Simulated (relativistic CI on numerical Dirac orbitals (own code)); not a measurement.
Cm⁶⁺: sensitivity of the levels to the model

Base calculation: Dirac-Coulomb-Breit CI, KLI orbitals optimised for each configuration, a model potential for QED, unscaled Slater integrals.

CI space (outside the closed core [Xe] 4f14 5d10): 5f⁴6s²6p⁶, 5f³6s²6p⁶6d, 5f³6s²6p⁶7s, 5f³6s²6p⁶5g, 5f⁴6s²6p⁵7s, 5f³6s²6p⁶7d, 5f³6s²6p⁶8s, 5f⁵6s6p⁶, 5f²6s²6p⁶6f7s, 5f²6s²6p⁶6d6f, 5f³6s²6p⁶9s, 5f³6s6p⁶7s², 5f²6s²6p⁶7s², 5f6s²6p⁶6d7s², 5f6s²6p⁶5g7s², 5f6s²6p⁶7s²7d, 5f6s²6p⁶7s²8s. Double excitations out of closed p, d and f shells are left out; levels of such configurations are missing from the list, as are those of other unlisted configurations, and high levels can miss mixing partners.

Variants: (1) one mean potential for all configurations; (2) non-relativistic limit. Shifts of the energy above 5f⁴6s²6p⁶ ⁵I4, in cm⁻¹, for the lowest level and the first level of each name with at least 55 % of one term (blank where a level changes its place among those of its configuration and J or its character, or is not in the variant):

| Level | Base | Δ(1) | Δ(2) |
| --- | --- | --- | --- |
| 5f⁴6s²6p⁶ ⁵I4 | 0.0 | 0.0 | 0.0 |
| 5f⁴6s²6p⁶ ⁵I5 | 6688.9 | -292.4 | -6688.9 |
| 5f⁴6s²6p⁶ ⁵I6 | 12456.3 | -441.2 | -12456.3 |
| 5f⁴6s²6p⁶ ⁵I7 | 17111.2 | -449.8 | -17111.2 |
| 5f⁴6s²6p⁶ ⁵F1 | 18674.9 | -14.5 | -4757.4 |
| 5f⁴6s²6p⁶ ⁵F3 | 22075.4 | -21.2 | -8158.0 |
| 5f⁴6s²6p⁶ ⁵G2 | 23754.1 | +93.4 |  |
| 5f⁴6s²6p⁶ ⁵S2 | 24379.8 | -73.5 |  |
| 5f⁴6s²6p⁶ ⁵G3 | 24998.2 | +112.0 | -3128.0 |
| 5f⁴6s²6p⁶ ³K6 | 25920.0 | -150.6 | -8113.8 |
| 5f⁴6s²6p⁶ ⁵F4 | 29010.4 | -268.7 |  |
| 5f⁴6s²6p⁶ ⁵G4 | 33674.9 | -188.5 |  |
| 5f⁴6s²6p⁶ ³P1 | 37015.4 | -139.1 |  |
| 5f⁴6s²6p⁶ ³L8 | 39049.4 | -173.7 | -14515.0 |
| 5f⁴6s²6p⁶ ³M9 | 39624.4 | -144.8 |  |
| 5f⁴6s²6p⁶ ⁵G6 | 40289.9 | -255.0 | -18419.6 |
| 5f⁴6s²6p⁶ ⁵D1 | 42607.3 | +248.9 |  |
| 5f⁴6s²6p⁶ ³I7 | 46188.7 | -52.8 | -14602.7 |
| 5f⁴6s²6p⁶ ⁵D2 | 46445.8 | +22.1 |  |
| 5f⁴6s²6p⁶ ³M10 | 47671.7 | -195.8 | -18494.6 |
| 5f⁴6s²6p⁶ ³L9 | 50510.3 | -498.0 |  |
| 5f⁴6s²6p⁶ ³F3 | 50863.2 |  |  |

At this charge configurations can still be misplaced by up to about 7 % of their energy. Terms inside the open d or f shell come out 10 to 20 % too wide with unscaled integrals. Levels and lines within the n = 5 or 6 shells can be off by up to 10 % or somewhat more, and those that change n by about 2 %, since core polarisation is missing.

LS names give the leading component of a level, which can be under half, so a name can repeat, a term be missing and a line seem to break the LS rules.

Time and hardware: 3 timed runs behind this took 5.7 to 8 s of wall time each, on one thread of Arm Neoverse V1. The hosts were shared with other jobs, which can slow a run.
